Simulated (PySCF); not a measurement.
Choosing a molecule for a target property.

Each SMILES stands for a single optimised conformer of the isolated species, non-relativistic unless stated; the electronic structure was computed with PySCF and density fitting.

Dipoles, sizes and rotational constants follow the conformer. The torsions of the flexible species, by atom-mapped SMILES:
- `[CH3:1][CH2:2][SiH:3]1[CH2:4][S:5][CH2:6]1`: C1–C2–Si3–C4 -174°
- `[F:1]/[CH:2]=[CH:3]\[SiH2:4][CH2:5][S:6][SiH3:7]`: C2–C3–Si4–C5 167°, C3–Si4–C5–S6 179°, Si4–C5–S6–Si7 179°
- `[CH2:1]=[CH:2][Si@@:3]([CH3:4])([F:5])[S:6][SiH3:7]`: C1–C2–Si3–C4 97°, C2–Si3–S6–Si7 -65°
- `[O:1]=[C:2]([CH2:3][CH:4]([F:5])[F:6])[O:7][SiH3:8]`: O1–C2–C3–C4 -28°, C2–C3–C4–F5 -80°, O1–C2–O7–Si8 1°
- `[H]/[N:6]=[C:4](/[C:2](=[CH2:1])[F:3])[CH3:5]`: C1–C2–C4–C5 180°
- `[CH3:1]/[C:2]([CH2:3][SH:4])=[N:5]\[SiH3:6]`: C1–C2–C3–S4 77°, H–S4–C3–C2 60°

Question: Wanted: HOMO energy between -9.5 eV and -8 eV (CAM-B3LYP/def2-SVPD) and lowest singlet excitation below 6 eV (TDDFT CAM-B3LYP/def2-SVPD), at GFN2-xTB geometries. Which candidate meets both?
A. `O=C(CC(F)F)O[SiH3]`
B. `F/C=C\[SiH2]CS[SiH3]`
C. `CC[SiH]1CSC1`
D. `C=C[Si@@](C)(F)S[SiH3]`

Answer: B. Computed values:
```
               species  HOMO energy  lowest singlet excitation
    O=C(CC(F)F)O[SiH3]    -10.23 eV                    5.95 eV
C=C[Si@@](C)(F)S[SiH3]     -8.72 eV                    6.06 eV
  F/C=C\[SiH2]CS[SiH3]     -8.19 eV                    5.61 eV
          CC[SiH]1CSC1     -7.53 eV                    4.65 eV
```

Question: Wanted: static isotropic polarisability between 100 au and 110 au (CAM-B3LYP/def2-SVPD) and electronic spatial extent ⟨r²⟩ about the centre of nuclear charge above 1200 bohr² (CAM-B3LYP/def2-SVPD), at GFN2-xTB geometries. Which candidate meets both?
A. `C=C[Si@@](C)(F)S[SiH3]`
B. `F/C=C\[SiH2]CS[SiH3]`
C. `C/C(CS)=N\[SiH3]`
D. `O=C(CC(F)F)O[SiH3]`
E. `[H]/N=C(\C)C(=C)F`
F. `CC[SiH]1CSC1`

Answer: A. Computed values:
```
               species  static isotropic polarisability  electronic spatial extent ⟨r²⟩ about the centre of nuclear charge
     [H]/N=C(\C)C(=C)F                          57.3 au                                                          568 bohr²
    O=C(CC(F)F)O[SiH3]                          68.9 au                                                         1583 bohr²
          CC[SiH]1CSC1                          91.4 au                                                         1107 bohr²
      C/C(CS)=N\[SiH3]                          93.4 au                                                         1242 bohr²
C=C[Si@@](C)(F)S[SiH3]                         106.7 au                                                         1459 bohr²
  F/C=C\[SiH2]CS[SiH3]                         113.4 au                                                         2498 bohr²
```

Timing: 6 timed runs behind this (TDDFT CAM-B3LYP/def2-SVPD; inputs of 12 to 16 atoms) took 21 to 92 s of wall time each (median 65 s), on one thread of various Arm Neoverse and Intel Xeon processors (where recorded). Some hosts were shared, so the times are rough.
